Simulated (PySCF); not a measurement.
Compound: [PtH(CO)3]-, C3HO3Pt (charge -1 and singlet state).
Bonds: Pt1–C3, Pt1–C5, Pt1–C7, C3–O4, C5–O6, C7–O8. Hydrogens: H2 on Pt1.

Method: PBE0-D3(BJ)/def2-SVP geometry optimisation, gas phase, def2 core potentials past Kr (PySCF); density fitting, grid level 1; the optimiser is geomeTRIC in internal coordinates, started from a GFN2-xTB structure with every atom displaced at random (about 0.03 Å).

The end geometry, which sets the zero of energy:
```
atom  x, y, z in Å
Pt1     0.0308   -0.0134    0.0776
H2      0.0851   -0.0206    1.7552
C3      1.9190    0.0056   -0.3097
O4      3.0691    0.0170   -0.4455
C5     -0.9503    1.6152   -0.2356
O6     -1.5543    2.5978   -0.3379
C7     -0.9343   -1.6489   -0.2413
O8     -1.5268   -2.6382   -0.3465
```

Question: These geometries come from the run, each turned onto the end geometry. Order them by energy, lowest first.
A.
```
atom  x, y, z in Å
Pt1     0.0521   -0.0289    0.1256
H2      0.0417   -0.0067    1.8121
C3      1.9090    0.0166   -0.3079
O4      3.0460    0.0320   -0.5068
C5     -0.9455    1.5929   -0.2163
O6     -1.5104    2.5873   -0.3774
C7     -0.9438   -1.6440   -0.2135
O8     -1.5109   -2.6349   -0.3995
```
B.
```
atom  x, y, z in Å
Pt1     0.0355   -0.0196    0.1111
H2      0.0656   -0.0166    1.7926
C3      1.9089    0.0055   -0.3023
O4      3.0533    0.0296   -0.4869
C5     -0.9490    1.5996   -0.2248
O6     -1.5258    2.5918   -0.3669
C7     -0.9328   -1.6436   -0.2273
O8     -1.5174   -2.6324   -0.3792
```
C.
```
atom  x, y, z in Å
Pt1     0.0664   -0.0789    0.2344
H2      0.0310   -0.0223    1.8147
C3      1.8017   -0.0019   -0.2849
O4      3.0833    0.0186   -0.5717
C5     -0.9485    1.5986   -0.2081
O6     -1.5222    2.6135   -0.4341
C7     -0.9102   -1.6280   -0.1830
O8     -1.4633   -2.5853   -0.4510
```
D.
```
atom  x, y, z in Å
Pt1     0.0641   -0.0387    0.1278
H2      0.0250    0.0006    1.8167
C3      1.9148    0.0257   -0.3097
O4      3.0611    0.0319   -0.5176
C5     -0.9487    1.6038   -0.2088
O6     -1.5087    2.6005   -0.3807
C7     -0.9581   -1.6591   -0.2007
O8     -1.5113   -2.6505   -0.4106
```

Answer: B (0.005 eV), A (0.018 eV), D (0.040 eV), C (1.212 eV).

In the order of the answer:

```csv
step,E above end (eV),largest force (eV/Å),rms force component (eV/Å),rms distance from end (Å),rms bond change (Å),bond most changed (Å)
3,0.005,0.23,0.075,0.033,0.004,Pt1–C3 -0.009
2,0.018,0.58,0.195,0.052,0.009,Pt1–C3 -0.020
1,0.040,0.74,0.281,0.061,0.018,Pt1–C5 +0.032
0,1.212,11.39,3.221,0.112,0.090,C3–O4 +0.155
```

What follows is the cost of the whole optimisation. The run took 69 s wall on Intel Xeon Platinum 8488C, one thread, shared host with 192 logical CPUs at a one-minute load of 82, and the process peaked at 0.49 GiB of memory.
